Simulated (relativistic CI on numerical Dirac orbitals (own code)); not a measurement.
**Judd-Ofelt analysis for Cf3+**

These numbers are calculated, not measured: Dirac-Coulomb-Breit CI, orbitals from a KLI potential per configuration, QED by a radiative potential, unscaled Slater integrals (own radial code, finite nucleus).

Configuration 5f9 alone, in intermediate coupling. Take Ω₂ = 1.52, Ω₄ = 4.77, Ω₆ = 1.96 (10⁻²⁰ cm²) and refractive index n = 1.57 as given. A_ED = 64π⁴e²ν³ n(n² + 2)²/[27h(2J + 1)] Σ Ω_λ |U^λ|², in Gaussian units with ν in cm⁻¹, and A_MD is n³ times the free-ion magnetic-dipole rate; a dash marks a rate that is forbidden or under 2 % of the level's free-ion decay.

Emitting level 6H°_11/2 at 12007 cm⁻¹ (radiative decay alone: multiphonon quenching in a host is left out, and the level can lie too high or too low):

```
      To  ν (cm⁻¹)  U² squared  U⁴ squared  U⁶ squared  Free-ion A(M1) (s⁻¹)
6H°_15/2     12007      0.2788      0.6555      0.0359                     -
6H°_13/2      4460      0.4809      0.0069      0.4707                  3.85
6F°_11/2      3523      0.2541      0.0304      0.0168                 0.524
 4F°_9/2      3008      0.0840      0.0076      0.0068                 0.601
```

Question: Give the rates, branching ratios and the radiative lifetime.

Answer: The rates are:

```
      To  λ (nm)  A_ED (s⁻¹)  A_MD (s⁻¹)  β (%)
6H°_15/2     833        1310           0   95.9
6H°_13/2    2242        31.4        14.9    3.4
6F°_11/2    2838        5.17        2.03    0.5
 4F°_9/2    3325        1.01        2.32    0.2
```

τ_rad = 7.29e-04 s. Computed level positions enter as ν³, so measured ones would change the rates. For the strongest line (833 nm) and an assumed effective width Δλ = 21 nm (300 cm⁻¹), the Füchtbauer-Ladenburg formula σ = λ⁴A/(8πcn²Δλ) gives a peak emission cross-section of 1.6 × 10⁻²⁰ cm². The line to 6H°_15/2 has a large U² element and is therefore hypersensitive to the surroundings through Ω₂.

The run behind this took 0.46 s on one thread (processor not recorded).
